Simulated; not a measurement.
Spin states of MoO ([O]=[Mo]). Each multiplicity (3, 5, 7) was relaxed separately from this start (or a copy with other small noise):

```xyz
2

Mo     0.0281    -0.0532    -0.8638
O     -0.0281     0.0532     0.8638
```

Charge 0. Energies are electronic, without zero-point terms. Only these multiplicities were tried. The multiplicity alone is fixed; the spatial state is the one that the search reached.

Results with PBE/def2-TZVP with def2 ECPs (unrestricted):

| state | ΔE (kcal/mol) | <S²> | point group | bonding | Hessian |
|---|---|---|---|---|---|
| triplet | 6.9 | 2.38 | C∞v | same bonds | minimum |
| quintet | 0.0 | 6.03 | C∞v | same bonds | minimum |
| septet | 66.9 | 12.01 | C∞v | same bonds | minimum |

- triplet: Bond lengths (Å): Mo1–O2 1.655.
- quintet: Bonds (Å): Mo1–O2 1.702.
- septet: Bond lengths (Å): Mo1–O2 1.999.

Spin–orbit coupling is left out, which matters for heavy atoms.
triplet: <S²> is 2.38 against 2.00 for a pure state, so the energy is that of a mixture of spin states.
